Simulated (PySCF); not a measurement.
H$_{2}$Se, charge -1, doublet, at the geometry of the source list (a state made from the parent by changing its charge; the spin is typed, not shown lowest) (in this run its highest filled SCF level lies above zero, so its values depend strongly on the basis, on diffuse functions most of all); CAMB3LYP/def2-SVP run with PySCF.

This input is right and runs as meant.

Input for PySCF:
```python
from pyscf import gto, scf, dft

mol = gto.M(
    atom='''
Se   -0.002600    0.669000    0.000000
H    -1.031300   -0.337800    0.000000
H     1.033900   -0.331200   -0.000000
''',
    basis='def2-svp',
    charge=-1,
    spin=1,
    verbose=4,
)

mf = dft.UKS(mol)
mf.xc = 'camb3lyp'
mf.kernel()
```

It converges to -2402.46364 Eh.

Edit:
```diff
 mf.xc = 'camb3lyp'
+mf.grids.level = 0
 mf.kernel()
```

What does the program do after this edit?

grids.level = 0 is too coarse. The run ends without an error, but with the wrong result: -2402.47288 Eh against -2402.46364 Eh for the correct input (-5.80 kcal/mol). Signs: electrons on the grid 37.001 in place of 37.000.

Edit:
```diff
     charge=-1,
-    spin=1,
 )
```

Predict the outcome of the edited job.

spin was left out for an open shell. The program stops before any SCF cycle: `RuntimeError: Electron number 37 and spin 0 are not consistent`.

Edit:
```diff
     atom='''
-Se   -0.002600    0.669000    0.000000
-H    -1.031300   -0.337800    0.000000
-H     1.033900   -0.331200   -0.000000
+Se   -0.00260000    0.66900000    0.00000000
+H    -0.15690500    0.51798000    0.00000000
+H     1.03390000   -0.33120000   -0.00000000
 ''',
```

What happens when this is run?

Atom 2 was placed far too close to atom 1. The run ends without an error, but with the wrong result: -2379.49008 Eh against -2402.46364 Eh for the correct input (22.97 Eh). Signs: nuclear repulsion 96.18 Eh in place of 25.25 Eh.

Edit:
```diff
 mf.xc = 'camb3lyp'
+mf.max_cycles = 200
+mf.conv_tol = 1e-2
 mf.kernel()
```

What does the program do after this edit?

mf.max_cycles is no attribute (max_cycle is), and conv_tol is loose. The run ends without an error and gives nearly the same energy, 93.5 µEh from the correct input's -2402.46364 Eh.

Edit:
```diff
     atom='''
-Se   -0.002600    0.669000    0.000000
-H    -1.031300   -0.337800    0.000000
-H     1.033900   -0.331200   -0.000000
+Se   -0.00260000    0.66900000    0.00000000
+H    -1,03130000   -0.33780000    0.00000000
+H     1.03390000   -0.33120000   -0.00000000
 ''',
```

Predict the outcome of the edited job.

A coordinate of atom 2 has a decimal comma. PySCF reads the comma as a separator and, without an error, puts the atom at (-1.0, 3130000.0, -0.3378) Å, far from the rest (nuclear repulsion 12.49 Eh in place of 25.25 Eh). For this torn-apart molecule the run doesn't converge: `SCF not converged.`.
